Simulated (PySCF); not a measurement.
Choosing a molecule for a target property.

All species are isolated and taken at one optimised geometry, non-relativistic unless stated; the electronic structure was computed with PySCF and density fitting.

The conformers computed, where there is a choice (atom-mapped SMILES and torsion angles):
- `[CH2:1]=[CH:2][S:3](=[O:4])(=[O:5])[Cl:6]`: C1–C2–S3–O4 11°
- `[CH3:1][Si@H:2]([F:3])[SiH:4]([SiH3:5])[SiH3:6]`: C1–Si2–Si4–Si5 123°
- `[CH2:1]=[CH:2][CH2:3][N:4]([SiH3:5])[SiH2:6][F:7]`: C1–C2–C3–N4 -122°, C2–C3–N4–Si5 -83°, C3–N4–Si6–F7 176°
- `[O:1]=[CH:2][O:3][c:4]1[cH:5][cH:6][n+:7]([O-:8])[cH:9][cH:10]1`: O1–C2–O3–C4 0°, C2–O3–C4–C5 91°
- `[F:1][CH2:2][SiH2:3][SiH2:4][SiH2:5][SiH3:6]`: F1–C2–Si3–Si4 -45°, C2–Si3–Si4–Si5 45°, Si3–Si4–Si5–Si6 47°
- `[CH3:1][S:2][c:3]1[p:4][cH:5][p:6][c:7]([Cl:8])[p:9]1`: C1–S2–C3–P4 0°
- `[NH2:1][C:2](=[O:3])[C:4]([F:5])([F:6])[F:7]`: N1–C2–C4–F5 -172°, H–N1–C2–O3 0°, H–N1–C2–O3 -179°

Question: Wanted: static isotropic polarisability below 50 au (CAM-B3LYP/def2-SVPD) and electronic spatial extent ⟨r²⟩ about the centre of nuclear charge below 1000 bohr² (CAM-B3LYP/def2-SVPD), at GFN2-xTB geometries. Which candidate meets both?
A. `O=COC1=CC=[N+]([O-])C=C1` (C6H5NO3)
B. `C(F)[SiH2][SiH2][SiH2][SiH3]` (CH11FSi4)
C. `[Si@@H]([SiH]([SiH3])[SiH3])(C)F` (CH11FSi4)
D. `C=P` (CH3P)
E. `C=CCN([SiH3])[SiH2]F` (C3H10FNSi2)
F. `CSc1pcpc(Cl)p1` (C4H4ClP3S)
G. `C=CS(=O)(=O)Cl` (C2H3ClO2S)

Answer: D. Computed values:
```
                                    species  static isotropic polarisability  electronic spatial extent ⟨r²⟩ about the centre of nuclear charge
                                 C=P (CH3P)                          39.0 au                                                          123 bohr²
                 C=CS(=O)(=O)Cl (C2H3ClO2S)                          65.4 au                                                          736 bohr²
         O=COC1=CC=[N+]([O-])C=C1 (C6H5NO3)                          90.0 au                                                         1488 bohr²
          C=CCN([SiH3])[SiH2]F (C3H10FNSi2)                          92.6 au                                                         1334 bohr²
[Si@@H]([SiH]([SiH3])[SiH3])(C)F (CH11FSi4)                         128.7 au                                                         1771 bohr²
    C(F)[SiH2][SiH2][SiH2][SiH3] (CH11FSi4)                         130.3 au                                                         1743 bohr²
                 CSc1pcpc(Cl)p1 (C4H4ClP3S)                         165.8 au                                                         2711 bohr²
```

Question: Wanted: HOMO–LUMO gap below 7 eV (CAM-B3LYP/def2-SVPD) and lowest triplet excitation (Tamm–Dancoff) below 2.4 eV (TDA CAM-B3LYP/def2-SVPD), at GFN2-xTB geometries. Which candidate meets both?
A. `CSC1=PC=PC(Cl)=P1` (C4H4ClP3S)
B. `[SiH3][SiH2][SiH2][SiH2]CF` (CH11FSi4)
C. `C=CCN([SiH3])[SiH2]F` (C3H10FNSi2)
D. `C=CS(Cl)(=O)=O` (C2H3ClO2S)
E. `O=COc1cc[n+]([O-])cc1` (C6H5NO3)
F. `C=P` (CH3P)
G. `NC(=O)C(F)(F)F` (C2H2F3NO)

Answer: A. Computed values:
```
                              species  HOMO–LUMO gap  lowest triplet excitation (Tamm–Dancoff)
        CSC1=PC=PC(Cl)=P1 (C4H4ClP3S)        5.82 eV                                   2.15 eV
      O=COc1cc[n+]([O-])cc1 (C6H5NO3)        7.31 eV                                   2.63 eV
                           C=P (CH3P)        8.45 eV                                   2.90 eV
    C=CCN([SiH3])[SiH2]F (C3H10FNSi2)        9.32 eV                                   4.50 eV
           C=CS(Cl)(=O)=O (C2H3ClO2S)        9.52 eV                                   4.36 eV
[SiH3][SiH2][SiH2][SiH2]CF (CH11FSi4)        9.86 eV                                   5.93 eV
            NC(=O)C(F)(F)F (C2H2F3NO)       10.58 eV                                   5.09 eV
```

Question: Wanted: lowest singlet excitation between 4 eV and 5 eV (TDDFT CAM-B3LYP/def2-SVPD) and smallest rotational constant below 0.8 GHz (GFN2-xTB), at GFN2-xTB geometries. Which candidate meets both?
A. `CSc1pcpc(Cl)p1` (C4H4ClP3S)
B. `O=COC1=CC=[N+]([O-])C=C1` (C6H5NO3)
C. `C=P` (CH3P)
D. `C[Si@H](F)[SiH]([SiH3])[SiH3]` (CH11FSi4)
E. `C=CCN([SiH3])[SiH2]F` (C3H10FNSi2)
F. `FC(C(N)=O)(F)F` (C2H2F3NO)
G. `C=CS(Cl)(=O)=O` (C2H3ClO2S)

Answer: B. Computed values:
```
                                 species  lowest singlet excitation  smallest rotational constant
              CSc1pcpc(Cl)p1 (C4H4ClP3S)                    3.07 eV                     0.371 GHz
      O=COC1=CC=[N+]([O-])C=C1 (C6H5NO3)                    4.38 eV                     0.756 GHz
                              C=P (CH3P)                    4.73 eV                    14.828 GHz
               FC(C(N)=O)(F)F (C2H2F3NO)                    5.61 eV                     2.037 GHz
              C=CS(Cl)(=O)=O (C2H3ClO2S)                    5.82 eV                     1.816 GHz
       C=CCN([SiH3])[SiH2]F (C3H10FNSi2)                    6.06 eV                     0.889 GHz
C[Si@H](F)[SiH]([SiH3])[SiH3] (CH11FSi4)                    6.18 eV                     0.673 GHz
```

Question: Wanted: HOMO energy above -8 eV (CAM-B3LYP/def2-SVPD) and dipole moment below 3.5 D (CAM-B3LYP/def2-SVPD), at GFN2-xTB geometries. Which candidate meets both?
A. `C=P` (CH3P)
B. `O=COC1=CC=[N+]([O-])C=C1` (C6H5NO3)
C. `C=CCN([SiH3])[SiH2]F` (C3H10FNSi2)
D. `C=CS(Cl)(=O)=O` (C2H3ClO2S)
E. `C[Si@H](F)[SiH]([SiH3])[SiH3]` (CH11FSi4)
F. `CSc1pcpc(Cl)p1` (C4H4ClP3S)
G. `FC(C(N)=O)(F)F` (C2H2F3NO)

Answer: F. Computed values:
| species | HOMO energy | dipole moment |
| --- | --- | --- |
| C=CS(Cl)(=O)=O (C2H3ClO2S) | -10.62 eV | 4.45 D |
| FC(C(N)=O)(F)F (C2H2F3NO) | -10.12 eV | 3.94 D |
| C[Si@H](F)[SiH]([SiH3])[SiH3] (CH11FSi4) | -9.38 eV | 1.70 D |
| C=P (CH3P) | -9.04 eV | 0.89 D |
| C=CCN([SiH3])[SiH2]F (C3H10FNSi2) | -8.52 eV | 2.13 D |
| O=COC1=CC=[N+]([O-])C=C1 (C6H5NO3) | -7.85 eV | 4.24 D |
| CSc1pcpc(Cl)p1 (C4H4ClP3S) | -7.56 eV | 3.14 D |

Run times: 8 timed runs behind this (TDDFT CAM-B3LYP/def2-SVPD; inputs of 5 to 17 atoms) took 1.4 s to 2.8 min of wall time each (median 74 s), on one thread of various AMD EPYC and Arm Neoverse processors (where recorded). Some hosts were shared, so the times are rough.
